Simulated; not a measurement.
Results at the PBE0-D4/def2-TZVP geometry: LUMO energy (PBE0/def2-TZVPP) 0.74 eV; size of the dipole moment (ωB97M-V/def2-TZVPP) 2.96 D; size of the dipole moment (PBE/def2-TZVPP) 3.08 D.

Which molecule gave them?
A. `FB[CH2][GeH3]`
B. `CBB([SiH3])Cl`
C. `CNC#CCF`
D. `[CH3][GaH][SiH2]S`

C. The others give `FB[CH2][GeH3]`: -0.69, 1.43, 1.40; `CBB([SiH3])Cl`: -1.98, 1.19, 1.19; `[CH3][GaH][SiH2]S`: -0.90, 0.92, 0.60.

Wall time of a run on species here: PBE0-D4/def2-TZVP vibrational analysis, 2.4 min. It ran on 4 threads of virtual AMD Turin. Shared host; development build.
